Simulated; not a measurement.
Program: an electronic-structure code.

The input (input.yaml):

```yaml
crystal:
  periodic: [false, false, false]
  atoms:
    - { symbol: Si, position_ang: [0.184695, 0.006403, 0.284099] }
    - { symbol: H, position_ang: [-0.034508, 0.071722, 1.73992] }
    - { symbol: O, position_ang: [1.747676, -0.103766, -0.155223] }
    - { symbol: C, position_ang: [2.627084, -1.186047, 0.009631] }
    - { symbol: H, position_ang: [2.25611, -2.090542, -0.501126] }
    - { symbol: H, position_ang: [3.599293, -0.914698, -0.4263] }
    - { symbol: H, position_ang: [2.786371, -1.424845, 1.075798] }
    - { symbol: F, position_ang: [-0.398887, 1.330629, -0.403758] }
    - { symbol: F, position_ang: [-0.639433, -1.252157, -0.290241] }
basis:
  gaussian: { orbitals: def2-SVP }
hamiltonian:
  xc: pbe0
neb:
  order_check: false
  images: 5
  f_tol: 0.05
  max_iterations: 8
  final_atoms:
    - { symbol: Si, position_ang: [-0.37294605, 0.3667203, -0.0034203] }
    - { symbol: H, position_ang: [1.08945547, -0.81632381, 1.79557874] }
    - { symbol: O, position_ang: [1.32195921, -0.32957603, 0.99351033] }
    - { symbol: C, position_ang: [2.30753768, -1.04000436, 0.235517] }
    - { symbol: H, position_ang: [1.9314692, -2.02741436, -0.06723096] }
    - { symbol: H, position_ang: [2.48987533, -0.43314442, -0.65800159] }
    - { symbol: H, position_ang: [3.23121246, -1.13081365, 0.82403904] }
    - { symbol: F, position_ang: [0.66612012, 0.99302105, -1.12737344] }
    - { symbol: F, position_ang: [-0.53628243, -1.14576573, -0.65981882] }
  initial_path: idpp
  optimiser: bfgs
```

Command:

```bash
$ dft run input.yaml --threads 2 --pin off --max-ram 3072MiB --backend cpu --events-out ev --progress --plain --runs-dir out
```

**Question.** What happens when this is run?

**Answer.** The program refused the input.

```
Error: YAML parse error: error: line 33 column 14: unknown variant `bfgs`, expected one of quadratic_models, fire, lbfgs
  --> <input>:33:14
   |
31 |     - { symbol: F, position_ang: [-0.53628243, -1.14576573, -0.65981882] }
32 |   initial_path: idpp
33 |   optimiser: bfgs
   |              ^ unknown variant `bfgs`, expected one of quadratic_models, fire, lbfgs
```

The PBE0/def2-SVP path search behind this (9 atoms in its input) lasted 0.04 s of wall time on 2 threads of AMD EPYC 7R43 (Zen 3). The host was shared, so the time is rough. The program was a development build.
